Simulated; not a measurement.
Input:

Input:
```yaml
crystal:
  periodic: [false, false, false]
  atoms:
    - {symbol: C, position_ang: [-0.00000000, -0.00000000, -0.51434260]}
    - {symbol: O, position_ang: [0.00000000, 0.00000000, 0.58709749]}
    - {symbol: H, position_ang: [-0.00000000, -0.00000000, -1.61072432]}
basis:
  gaussian:
    orbitals: def2-TZVP
hamiltonian:
  xc: {name: PBE}
total_charge: 1
relax: {f_tol: 0.003, max_steps: 100}
```

Task: Which total energy does the run end on?

Result: -113.47121 Eh (PBE/def2-TZVP). The basis has 68 functions.

It need not be the lowest isomer of its formula.
